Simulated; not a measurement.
The numbers below are computed, except where a source is named.
All-electron atom: Ac V in [Hg] 6p5.

Code: a radial shooting solver on a logarithmic mesh with Libxc functionals. Model: scalar-relativistic Kohn-Sham, r2SCAN, spin-unpolarised, spherical densities, finite nucleus; meta-GGA in the generalised Kohn-Sham scheme; Fermi nuclear charge, rms radius 5.6697 fm.

Energy parts (eV):
| part | energy |
|---|---|
| total | -699103.12 |
| kinetic | 810733.14 |
| electron-nucleus | -1756866.88 |
| Hartree | 259116.52 |
| exchange-correlation | -12085.91 |

Orbitals (lengths in bohr, moments of r in powers of bohr; r(max) is where P^2 peaks; r(90%) holds 90 % of the orbital's charge):
orbital	occ.	eigenvalue (eV)	<r>	<1/r>	r(90%)	r(max)
1s	2	-107149.3	0.01433	115.7	0.0265	0.008616
2s	2	-19845.31	0.06020	27.27	0.0939	0.05078
2p	6	-16676.59	0.05562	23.16	0.0909	0.04302
3s	2	-4989.587	0.1552	10.09	0.228	0.1434
3p	6	-4098.728	0.1587	8.917	0.237	0.1454
3d	10	-3282.402	0.1443	8.295	0.223	0.1188
4s	2	-1274.684	0.3376	4.380	0.483	0.3203
4p	6	-982.1640	0.3621	3.888	0.523	0.3406
4d	10	-672.0845	0.3771	3.508	0.558	0.3444
4f	14	-339.0656	0.3788	3.153	0.590	0.3027
5s	2	-301.8800	0.7158	1.934	1.01	0.6749
5p	6	-213.6918	0.8047	1.677	1.15	0.7482
5d	10	-116.5215	0.9578	1.375	1.40	0.8551
6s	2	-74.9906	1.577	0.8310	2.23	1.458
6p	5	-52.9089	1.868	0.6885	2.65	1.713

The highest occupied level is 6p at -52.909 eV. Summed over all electrons, <r^2> = 46.57 bohr^2, which gives a Langevin (diamagnetic) susceptibility term of -36.9 x 10^-6 cm^3/mol.

Time and hardware: the calculation behind this took 0.14 s (wall time) on one thread (processor not recorded).
